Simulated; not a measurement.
Reactions of CH₈BNOSi (`COB(N)[SiH3]`).

Gas-phase electronic energies from the program, PBE0-D4/def2-TZVP geometries. CCSD(T)/CBS is the MP2 limit (def2-TZVPP, def2-QZVPP) plus CCSD(T) − MP2 in def2-TZVPP, frozen cores. This one scheme is used for every species. Functionals use def2-TZVPP. Elements past krypton have def2 core potentials. For Br, Ge, Te outer-core shells are correlated without core-valence functions, which leaves a few kJ/mol of doubt a bond. Scalar relativity is left out up to krypton. Each species was taken in one conformer, which may not be the lowest. Close contacts that the SMILES don't draw, and that count in the energies: Zn···N 2.18 Å in `NB([SiH3])[O][ZnH]`.

```json
{"reaction": "`COB(N)[SiH3]` + `C=C(N)S` → `COB(N)S` + `C=C(N)[SiH3]`", "HF/CBS(def2) (kJ/mol)": "-119", "ωB97X-V (kJ/mol)": "-104", "CCSD(T)/CBS(def2) (kJ/mol)": "-108"}
{"reaction": "`COB(N)[SiH3]` + `O[SiH3]` → `COB(N)O[SiH3]` + SiH₄", "HF/CBS(def2) (kJ/mol)": "-170", "ωB97X-V (kJ/mol)": "-137", "CCSD(T)/CBS(def2) (kJ/mol)": "-137"}
{"reaction": "`COB(N)[SiH3]` + `BrC(Br)Br` → `[SiH3]C(Br)Br` + `COB(N)Br`", "HF/CBS(def2) (kJ/mol)": "-200", "ωB97X-V (kJ/mol)": "-174", "CCSD(T)/CBS(def2) (kJ/mol)": "-180"}
{"reaction": "`COB(N)[SiH3]` + `F[CH2][GeH2][Cl]` → `NB([SiH3])CF` + `C[O][GeH2][Cl]`", "HF/CBS(def2) (kJ/mol)": "47", "ωB97X-V (kJ/mol)": "49", "CCSD(T)/CBS(def2) (kJ/mol)": "50"}
{"reaction": "`COB(N)[SiH3]` + `C#CCOC(=O)C=C` → `C=CB(N)[SiH3]` + `C#CCOC(=O)OC`", "HF/CBS(def2) (kJ/mol)": "84", "ωB97X-V (kJ/mol)": "84", "CCSD(T)/CBS(def2) (kJ/mol)": "89"}
{"reaction": "`COB(N)[SiH3]` + `N[SiH](F)C[SiH3]` → `NB([SiH3])C[SiH3]` + `CO[SiH](N)F`", "HF/CBS(def2) (kJ/mol)": "-7", "ωB97X-V (kJ/mol)": "3", "CCSD(T)/CBS(def2) (kJ/mol)": "-1"}
{"reaction": "`COB(N)[SiH3]` + H₂S → `COB(N)S` + SiH₄", "HF/CBS(def2) (kJ/mol)": "-83", "ωB97X-V (kJ/mol)": "-72", "CCSD(T)/CBS(def2) (kJ/mol)": "-73"}
{"reaction": "`COB(N)[SiH3]` + `NC(F)[TeH]` → `COB(N)N` + `FC([SiH3])[TeH]`", "HF/CBS(def2) (kJ/mol)": "-141", "ωB97X-V (kJ/mol)": "-122", "CCSD(T)/CBS(def2) (kJ/mol)": "-131"}
{"reaction": "`COB(N)[SiH3]` + `CC(O)=S` → `COB[SiH3]` + `NCC(O)=S`", "HF/CBS(def2) (kJ/mol)": "186", "ωB97X-V (kJ/mol)": "187", "CCSD(T)/CBS(def2) (kJ/mol)": "189"}
{"reaction": "`COB(N)[SiH3]` + `F[SiH2][O][ZnH]` → `NB([SiH3])[O][ZnH]` + `CO[SiH2]F`", "HF/CBS(def2) (kJ/mol)": "63", "ωB97X-V (kJ/mol)": "54", "CCSD(T)/CBS(def2) (kJ/mol)": "51"}
```

Largest T1 diagnostic: 0.017, for `CC(O)=S`.

Wall times of runs on species here (3 to 15 atoms): PBE0-D4/def2-TZVPP single point (29 runs), 0.25 to 4.9 s each on 2 to 4 threads, plus one NVIDIA H100 GPU for 3 of the runs; CCSD(T)/def2-QZVPP single point (2 runs), 8 to 12 s each on 2 threads; PBE0-D4/def2-TZVP relaxation (29 runs), 0.6 s to 2.2 min each on 2 to 4 threads, plus one NVIDIA H100 GPU for 4 of the runs; PBE0-D4/def2-TZVP vibrational analysis (17 runs), 2.9 s to 3.6 min each on 2 to 4 threads. They ran on various AMD EPYC, Arm Neoverse and Intel Xeon processors (where recorded). Some hosts and some GPUs were shared, so the times are rough. The program was a development build.
